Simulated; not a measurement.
Basis sets compared for GaMe2(OH) (C₂H₇GaO). Charge 0, multiplicity 1. Geometry PBE0-D4/def2-SVP. The program on 4 threads of Intel Xeon 6975P-C on a shared host; times are rough, and most runs start from earlier orbitals.

```xyz
11

Ga    0.3102    0.1017    0.0911
C    -0.9208    1.0742    1.2610
H    -1.9580    1.0616    0.8967
H    -0.5877    2.1179    1.3655
H    -0.9031    0.6225    2.2661
C    -0.0887   -1.1742   -1.3514
H    -0.6288   -2.0457   -0.9471
H     0.8182   -1.5349   -1.8590
H    -0.7450   -0.7052   -2.1021
O     2.0292    0.4749    0.4590
H     2.6745    0.0072   -0.0798
```

Binding counts from free atoms (Ga doublet, C triplet, H doublet, O triplet) in the same basis, without a counterpoise term.

| level | functions | energy (Eh) | HOMO (eV) | LUMO (eV) | binding per atom (eV) | wall time |
| --- | --- | --- | --- | --- | --- | --- |
| PBE-D4/def2-SVP | 109 | -2079.6888 | -6.27 | -0.86 | 3.74 | 0.55 s |
| PBE0-D4/def2-SVP | 109 | -2079.7480 | -7.63 | -0.08 | 3.70 | 0.6 s |

**Question.** Estimate the rows for PBE-D4/def2-TZVP, PBE0-D4/def2-TZVP.

**Answer.** 
| level | functions | energy (Eh) | HOMO (eV) | LUMO (eV) | binding per atom (eV) | wall time |
| --- | --- | --- | --- | --- | --- | --- |
| PBE-D4/def2-TZVP | 183 | -2080.1236 | -6.43 | -1.01 | 3.73 | 0.9 s |
| PBE0-D4/def2-TZVP | 183 | -2080.1775 | -7.71 | -0.20 | 3.68 | 1.1 s |
